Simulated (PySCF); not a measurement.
Compound: Rh(SnCl3)(CO)4, C4Cl3O4RhSn (singlet state).
Cartesian coordinates in Å at the PBE0-D3(BJ)/def2-SVP level; atoms count from 1:
```
atom  x, y, z in Å
Rh1    0.0515    0.0002   -0.7608
Sn2   -0.2138   -0.0408    1.8466
Cl3    0.7935   -1.8992    2.8816
Cl4    0.7962    1.8077    2.8989
Cl5   -2.4225   -0.0443    2.6555
C6    -1.3643   -0.0358   -2.0980
O7    -2.2050   -0.0514   -2.8619
C8     1.9749    0.1005   -1.1984
O9     3.0840    0.1630   -1.4284
C10   -0.1650    1.8894   -0.4915
O11   -0.2933    3.0112   -0.3800
C12    0.0096   -1.9104   -0.5570
O13   -0.0151   -3.0423   -0.4845
```

The closed-shell ground state was solved at several levels (PySCF, density fitting, gas phase). Atoms past krypton carry effective core potentials; spin–orbit coupling is left out.

```
                                            level  basis functions  HOMO (eV)  LUMO (eV)  gap (eV)  dipole (D)
B3LYP/pcSseg-1 (def2-TZVP on Rh, def2-TZVP on Sn)              298      -7.52      -3.22      4.30        6.06
                                  B3LYP/def2-SVPD              319      -7.54      -3.29      4.25        6.00
```

Q: Estimate the row for PBE0/pcSseg-1 (def2-TZVP on Rh, def2-TZVP on Sn), a basis of 298 functions; the other rows only guide the guess.

A: HOMO -7.73 eV, LUMO -2.98 eV, gap 4.75 eV, dipole 6.08 D.

Q: Over all these levels, which gives the widest orbital gap and which the narrowest?

A: PBE0/pcSseg-1 (def2-TZVP on Rh, def2-TZVP on Sn) (global hybrid, 25 % exact exchange) has the widest, 4.75 eV, and B3LYP/def2-SVPD (global hybrid, 20 % exact exchange) the narrowest, 4.25 eV. Functional and basis both differ between the two, so the spread mixes both effects.

Q: How far do the dipole and the HOMO energy spread over the levels?

A: The dipole runs from 6.00 to 6.08 D (mean 6.04 D) and the HOMO from -7.73 to -7.52 eV.

Run times: 3 timed runs behind this (inputs of 13 atoms) took 1.9 to 13 min of wall time each, on one thread of Arm Neoverse V1. Among them: TDDFT B3LYP/def2-SVPD, 13 min. The hosts were shared with other jobs.
